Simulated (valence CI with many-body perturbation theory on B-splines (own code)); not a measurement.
E1 line list for Fl I

Level of theory: valence CI with perturbative core correlation (CI+MBPT): four valence electrons over a frozen Dirac-Fock core [Rn] 5f14 6d10, a basis of 11 s, 11 p, 9 d, 7 f, 5 g, 2 h, 1 i functions for each j, with the one-electron correlation potential Σ1 (screened to all orders), the two-electron term Σ2, the three-electron term Σ3, Breit, model QED; selected single and double excitations, second order for the rest, scaled by the run's own slope (own B-spline code, finite nucleus).

Mean errors against measured p-block spectra of neutral and singly charged atoms are about 60 cm⁻¹ for light ones, 150 cm⁻¹ for heavy ones and 200 to 350 for 6p and 7p shells, the worst levels three or four times that. The list stops below the first excitations out of the core.

Lines 1 to 32 of 32 in falling wavelength, among levels below 57910 cm⁻¹, chosen from the strongest by gf and those to the six lowest levels. Wavelengths and rates use the calculated energies, so an error of 300 cm⁻¹ moves a line at 42620 Å by 13 % and its rate by three times that or more. Electric multipoles are in the length gauge, E1 and E2 with the static RPA response of the core. Weak lines are less certain than strong ones. Lines between different terms over intervals too small for the method are left out, as are lines whose strength nearly cancels. The highest levels of a list are the least certain.

Levels are named by their leading jj configuration (3d3/2^4 stands for four electrons in 3d with j = 3/2), which in mixed levels can hold well under half, so a name can repeat and another be missing.

```tsv
λ vac (Å)	Upper	Lower	A (s⁻¹)	S (a.u.) with core polarisation	S without
42620	(7s^2 7p1/2 9s) J=1	(7s^2 7p1/2 8p3/2) J=2	1.57e+06	1.80e+02	1.81e+02
41060	(7s^2 7p1/2 9s) J=0	(7s^2 7p1/2 8p3/2) J=1	2.11e+06	7.22e+01	7.24e+01
39740	(7s^2 7p1/2 9s) J=1	(7s^2 7p1/2 8p3/2) J=1	4.31e+05	4.00e+01	4.01e+01
30670	(7s^2 7p1/2 7d3/2) J=1	(7s^2 7p1/2 8p1/2) J=0	1.60e+06	6.84e+01	6.90e+01
24010	(7s^2 7p1/2 7d3/2) J=2	(7s^2 7p1/2 8p1/2) J=1	3.88e+06	1.33e+02	1.34e+02
21810	(7s^2 7p1/2 7d3/2) J=1	(7s^2 7p1/2 8p1/2) J=1	1.42e+06	2.18e+01	2.21e+01
21780	(7s^2 7p1/2 7d5/2) J=2	(7s^2 7p1/2 8p1/2) J=1	5.12e+03	1.30e-01	1.32e-01
21500	(7s^2 7p1/2 9s) J=1	(7s^2 7p1/2 8p1/2) J=0	8.58e+05	1.26e+01	1.26e+01
16970	(7s^2 7p1/2 9s) J=0	(7s^2 7p1/2 8p1/2) J=1	4.80e+06	1.16e+01	1.15e+01
16740	(7s^2 7p1/2 9s) J=1	(7s^2 7p1/2 8p1/2) J=1	3.85e+06	2.67e+01	2.66e+01
13360	(7s^2 7p1/2 8p1/2) J=1	(7s^2 7p1/2 8s) J=1	9.84e+06	3.47e+01	3.55e+01
12780	(7s^2 7p1/2 8p1/2) J=1	(7s^2 7p1/2 8s) J=0	5.30e+06	1.64e+01	1.68e+01
11350	(7s^2 7p1/2 8p1/2) J=0	(7s^2 7p1/2 8s) J=1	2.06e+07	1.49e+01	1.52e+01
9137	(7s^2 7p1/2 8p3/2) J=1	(7s^2 7p1/2 8s) J=1	1.07e+07	1.21e+01	1.22e+01
8997	(7s^2 7p1/2 8p3/2) J=2	(7s^2 7p1/2 8s) J=1	3.12e+07	5.62e+01	5.67e+01
8865	(7s^2 7p1/2 8p3/2) J=1	(7s^2 7p1/2 8s) J=0	2.20e+07	2.27e+01	2.29e+01
7460	(7s^2 7p1/2 8s) J=1	(7s^2 7p1/2 7p3/2) J=2	3.48e+07	2.14e+01	2.23e+01
6544	(7s^2 7p1/2 8s) J=0	(7s^2 7p1/2 7p3/2) J=1	5.79e+07	8.01e+00	8.38e+00
6403	(7s^2 7p1/2 8s) J=1	(7s^2 7p1/2 7p3/2) J=1	1.08e+07	4.18e+00	4.38e+00
3991	(7s^2 7p1/2 7d3/2) J=2	(7s^2 7p1/2 7p3/2) J=2	2.08e+07	3.26e+00	3.46e+00
3925	(7s^2 7p1/2 7d3/2) J=1	(7s^2 7p1/2 7p3/2) J=2	2.23e+06	2.00e-01	2.15e-01
3924	(7s^2 7p1/2 7d5/2) J=2	(7s^2 7p1/2 7p3/2) J=2	1.14e+07	1.70e+00	1.78e+00
3913	(7s^2 7p1/2 7d5/2) J=3	(7s^2 7p1/2 7p3/2) J=2	1.18e+08	2.45e+01	2.59e+01
3722	(7s^2 7p1/2 9s) J=1	(7s^2 7p1/2 7p3/2) J=2	7.56e+06	5.77e-01	6.37e-01
3667	(7s^2 7p1/2 7d3/2) J=2	(7s^2 7p1/2 7p3/2) J=1	1.46e+06	1.78e-01	1.91e-01
3612	(7s^2 7p1/2 7d3/2) J=1	(7s^2 7p1/2 7p3/2) J=1	1.86e+07	1.30e+00	1.39e+00
3611	(7s^2 7p1/2 7d5/2) J=2	(7s^2 7p1/2 7p3/2) J=1	1.23e+08	1.43e+01	1.52e+01
3448	(7s^2 7p1/2 9s) J=0	(7s^2 7p1/2 7p3/2) J=1	1.21e+07	2.44e-01	2.71e-01
3439	(7s^2 7p1/2 9s) J=1	(7s^2 7p1/2 7p3/2) J=1	1.48e+06	8.89e-02	9.91e-02
2278	(7s^2 7p1/2 8s) J=1	(7s^2 7p1/2^2) J=0	7.73e+07	1.35e+00	1.36e+00
1787	(7s^2 7p1/2 7d3/2) J=1	(7s^2 7p1/2^2) J=0	1.92e+08	1.62e+00	1.82e+00
1743	(7s^2 7p1/2 9s) J=1	(7s^2 7p1/2^2) J=0	4.31e+07	3.38e-01	3.46e-01
```

Timing: the run behind this took 3.3 min of wall time on one thread of Intel Xeon at 2.3 GHz. The host was shared with other jobs.
